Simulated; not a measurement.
Reactions of FH$_{5}$OSSi$_{2}$, SMILES `O[Si](F)([SiH3])S`.

Program: an electronic-structure code. Geometries: PBE0-D4/def2-TZVP. ΔE: electronic, gas phase. CBS: MP2 limit from def2 TZ/QZ plus the TZ coupled-cluster correction, frozen cores. This one scheme is used for every species, atoms too. Functionals use def2-TZVPP. Open shells (•) are unrestricted, without spin–orbit coupling. Spin–orbit coupling would lower the free atoms: a little for F, O, S, Si. def2 core potentials past Kr. Bonds to As, Ga, Te are less sure, by a few kJ/mol each and by 10 to 20 or more in all where they break to atoms, as the def2 sets lack core-valence functions. Scalar relativity is left out up to krypton. One conformer a species, not always the lowest.

| reaction | CCSD(T)/CBS(def2) (eV) |
| --- | --- |
| `O[Si](F)([SiH3])S` + H₂ → `O[SiH](F)S` + SiH₄ | -0.27 |
| `O[Si](F)([SiH3])S` + `[SiH3][NH][AlH][Cl]` → `[SiH3][N]([SiH3])[AlH][Cl]` + `O[SiH](F)S` | -0.65 |
| `O[Si](F)([SiH3])S` + `[SiH3][CH2][GaH2]` → `O[SiH](F)[SiH3]` + `[SiH3][CH2][GaH][SH]` | -0.40 |
| `O[Si](F)([SiH3])S` + SiH₄ → `O[Si]([SiH3])([SiH3])S` + H–F | 1.53 |
| `O[Si](F)([SiH3])S` + `CC[TeH]` → `CC[Te][SiH3]` + `O[SiH](F)S` | ? |
| `O[Si](F)([SiH3])S` → `O[SiH3]` + `F[Si]S` | 1.77 |
| `O[Si](F)([SiH3])S` + `CO[AsH2]` → `CO[AsH][SiH3]` + `O[SiH](F)S` | ? |
| `O[Si](F)([SiH3])S` → F• + 5 H• + O• + S• + 2 Si• | ? |
| `O[Si](F)([SiH3])S` + H₂ → `F[SiH]([SiH3])S` + H₂O | 0.93 |
| `O[Si](F)([SiH3])S` + `C=N` → `N=C[Si](O)(F)[SiH3]` + H₂S | 0.70 |

(1) Fill in the missing values. (Best estimate.)

Largest T1 diagnostic: 0.015, for `F[Si]S`.

Results:

(1) The calculation gave: `O[Si](F)([SiH3])S` + `CC[TeH]` → `CC[Te][SiH3]` + `O[SiH](F)S`: -0.69 eV; `O[Si](F)([SiH3])S` + `CO[AsH2]` → `CO[AsH][SiH3]` + `O[SiH](F)S`: -0.23 eV; `O[Si](F)([SiH3])S` → F• + 5 H• + O• + S• + 2 Si•: +35.73 eV.

Wall times of runs on species here (2 to 13 atoms): PBE0-D4/def2-TZVPP single point (22 runs), 0.05 to 9.5 s each on 2 to 4 threads, plus one NVIDIA H100 GPU for 2 of the runs; PBE0-D4/def2-TZVP vibrational analysis (18 runs), 0.15 s to 13 min each on 2 to 4 threads, plus one NVIDIA H100 GPU for one of the runs. They ran on various AMD EPYC, Arm Neoverse and Intel Xeon processors (where recorded). Some hosts and some GPUs were shared with other jobs. The program was a development build.
